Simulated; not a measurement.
`[AlH2][SiH]([SiH3])O[SiH3]` + H₂O → `O[SiH]([SiH3])O[SiH3]` + `[AlH3]` at 400 K and 1 bar (formal hydrolysis of the Si–Al bond).

Computed with an electronic-structure code on PBE0-D4/def2-TZVP structures; ΔE is electronic, products minus reactants. CCSD(T)/CBS is the MP2 limit (def2-TZVPP, def2-QZVPP) plus CCSD(T) − MP2 in def2-TZVPP, frozen cores. This one scheme is used for every species. Each species was taken in one conformer, which may not be the lowest.

```csv
species,CCSD(T)/CBS energy (Eh),H − E (kJ/mol),S (J/(mol·K))
`[AlH2][SiH]([SiH3])O[SiH3]`,-1189.88644,252.7,512.7
H₂O,-76.37941,69.8,198.6
`O[SiH]([SiH3])O[SiH3]`,-1022.52413,249.8,467.3
`[AlH3]`,-243.78045,63.6,220.9
```

H − E and S are ideal-gas, rigid-rotor, harmonic terms from PBE0-D4/def2-TZVP, for one conformer and one mirror image of each species. 1 Eh = 2625.50 kJ/mol, R = 8.31446 J/(mol·K).

Q: By hand: ΔE, ΔH, ΔS and ΔG.

A: ΔE = (-1022.52413) + (-243.78045) − (-1189.88644) − (-76.37941) = -0.03873 Eh = -101.7 kJ/mol. Δ(H − E) = 249.8 + 63.6 − 252.7 − 69.8 = -9.1, so ΔH = -110.8 kJ/mol. ΔS = 467.3 + 220.9 − 512.7 − 198.6 = -23.1 J/(mol·K). ΔG = -110.8 − 400 × (-23.1)/1000 = -101.6 kJ/mol.

Q: By hand: the equilibrium constant, and the temperature at which ΔG would vanish if ΔH and ΔS stayed fixed.

A: log₁₀ K = −ΔG/(RT ln 10) = 13.3. ΔG = 0 at ΔH/ΔS = 4797 K, far beyond where these terms or the molecules hold.

ΔH outweighs TΔS. A doubt of 5 kJ/mol in ΔE shifts log₁₀ K by 0.7 here. Other conformers and mirror images would add mixing entropy, several J/(mol·K) or more a flexible species. Modes under 60 cm⁻¹, often nearly free rotors, make the harmonic entropy too high. These are equilibria of isolated gas molecules and say nothing of rates. Largest T1 diagnostic: 0.013 (customary marks: 0.02 for closed shells, 0.045 for open ones).

Wall times of runs on species here (3 to 14 atoms): PBE0-D4/def2-TZVPP single point (4 runs), 0.2 to 10 s each on 2 to 4 threads; PBE0-D4/def2-TZVP vibrational analysis (4 runs), 0.8 s to 3 min each on 2 to 4 threads, plus one NVIDIA H100 GPU for one of the runs. The processor was Intel Xeon 6975P-C (where recorded). Some hosts and some GPUs were shared, so the times are rough. The program was a development build.
